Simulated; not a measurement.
Input:

Input:
```yaml
crystal:
  periodic: [false, false, false]
  atoms:
    - {symbol: Zn, position_ang: [-0.00000000, -0.00000000, -1.70988717]}
    - {symbol: Zn, position_ang: [0.00000000, 0.00000000, 1.70988717]}
basis:
  gaussian:
    orbitals: def2-SVPD
magnetization: {spin_polarized: false}
correlation: {method: ccsd_t, electrons: outside_noble_gas}
output: {forces: true}
```

Question: Which total energy does the run end on?

Answer: -3555.69509 Eh (CCSD(T)/def2-SVPD). The basis has 68 functions.
